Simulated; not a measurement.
Reactions of CH₉NOSi₂, SMILES `CO[SiH](N)[SiH3]`.

Isolated molecules relaxed with PBE0-D4/def2-TZVP; ΔE leaves out vibrations. CCSD(T)/CBS adds triple-zeta CCSD(T) − MP2 to the extrapolated MP2 energy (def2 sets, frozen cores). This one scheme is used for every species. For Se outer-core shells are correlated without core-valence functions, which leaves a few kJ/mol of doubt a bond. Scalar relativity is left out up to krypton. One conformer a species, not always the lowest.

Question: Order these by ΔE at CCSD(T)/CBS, lowest first. (Estimate.)
A. `CO[SiH](N)[SiH3]` → `CO[SiH2]N` + `[SiH2]`
B. `CO[SiH](N)[SiH3]` + `[CH3][Al]([OH])[OH]` → `[CH3][Al]([OH])[O][SiH3]` + `CO[SiH2]N`
C. `CO[SiH](N)[SiH3]` + H₂O → `CO[SiH](O)[SiH3]` + NH₃
D. `CO[SiH](N)[SiH3]` + `O[SiH](F)[SeH]` → `F[SiH]([SeH])O[SiH3]` + `CO[SiH2]N`
E. `CO[SiH](N)[SiH3]` → `C[SiH2]O[SiH2]N`
F. `CO[SiH](N)[SiH3]` + `OC1(O)BC1` → `CO[Si](N)(O)[SiH3]` + `OC1BC1`
G. `CO[SiH](N)[SiH3]` + H₂ → `N[SiH2][SiH3]` + CH₃OH
H. `CO[SiH](N)[SiH3]` + CH₃NH₂ → `CN[SiH](N)[SiH3]` + CH₃OH

Answer: E (-2.25 eV), F (-1.74 eV), B (-1.23 eV), D (-1.13 eV), C (-0.44 eV), H (+0.48 eV), G (+0.93 eV), A (+2.36 eV).

Largest T1 diagnostic: 0.014, for `[SiH2]`.

Wall-clock times of runs on species here: PBE0-D4/def2-TZVP vibrational analysis (13 runs), 0.15 s to 4.1 min each. They ran on 2 to 4 threads of various AMD EPYC, Arm Neoverse and Intel Xeon processors (where recorded). Some shared hosts; development build.
